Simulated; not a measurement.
The uranium ion U72+, 20 electrons, occupied as [Ar] 3d2 (the NIST ground configuration). All-electron calculation, Dirac Kohn-Sham, PBE, spin-unpolarised, spherical densities, point nucleus; open shells are shared between the two j in proportion to 2j + 1. Program: a radial shooting solver on a logarithmic mesh with Libxc functionals.

Radial electron density D(r) = 4 pi r^2 rho(r):

r (bohr),D(r) (e/bohr)
0.001046,24.54
0.001298,32.24
0.001598,41.49
0.001983,53.19
0.002461,67.02
0.003055,82.69
0.003791,99.41
0.004705,115.8
0.005839,129.8
0.007247,139.1
0.008995,141.9
0.01107,138.1
0.01374,130.1
0.01706,123.5
0.02117,125.3
0.02628,138.5
0.03261,156.9
0.04047,164.8
0.05023,148.7
0.06234,113.5
0.07676,84.83
0.09526,80.31
0.1182,89.06
0.1467,79.99
0.1821,47.90
0.226,17.38
0.2805,3.487
0.3482,0.3437
0.4321,0.01429

D(r) has 3 maxima, at r = 0.00878, 0.0395, 0.123 bohr, and minima at 0.0183, 0.0886 bohr, inside which lie 2.09, 10.82 electrons.

Time and hardware: the calculation behind this took 0.07 s (wall time) on one thread (processor not recorded).
